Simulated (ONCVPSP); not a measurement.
## Plane-wave convergence, ONCV potential for molybdenum

Mo (Z = 42), optimised norm-conserving Vanderbilt (ONCV), made with ONCVPSP 4.0.1 (revPBE, scalar-relativistic). Core [Kr], reference 4d5 5p1. Waves: s scattering state at 0.4 Ha: rc 4.10 bohr, ncon 4, nbas 9, qcut 1.5 1/bohr, 2 projectors, debl 1.3 Ha; 5p: rc 3.85 bohr, ncon 3, nbas 8, qcut 2 1/bohr, 1 projector; 4d: rc 2.05 bohr, ncon 5, nbas 10, qcut 7.9 1/bohr, local. Local part: the d channel. Core correction: none.

In the s channel the program set the typed energies aside and used -0.180, 1.120 Ha.

For each optimised wave give the share of its norm inside rc, the residual kinetic energy above qcut (Ha) and the cutoffs (Ha) for errors of 10, 1, 0.1 and 0.01 mHa per electron.

```csv
wave,norm inside rc,residual KE,10 mHa,1 mHa,0.1 mHa,0.01 mHa
s projector 1,0.719,1.1e-03,0.3,1.3,11.3,14.4
s projector 2,0.235,1.1e-01,3.3,15.3,18.8,22.7
5p,0.302,6.6e-05,0.4,0.8,1.7,12.6
4d,0.638,8.1e-08,14.1,18.8,22.8,25.9
```

The occupied waves need 19 Ha and 23 Ha for 1 and 0.1 mHa. Note: ghosts flagged at negative energy: s at -20.7 eV, p at -19.3 eV (a further GHOST(-) flag falls on a real empty level of the atom); no localised positive-energy state flagged. A true bound ghost makes a file unfit for plane-wave use. 2 of 4 tests not solved or not reliable.

Cost: the ONCVPSP run behind this took 3.3 s on one thread (processor not recorded).
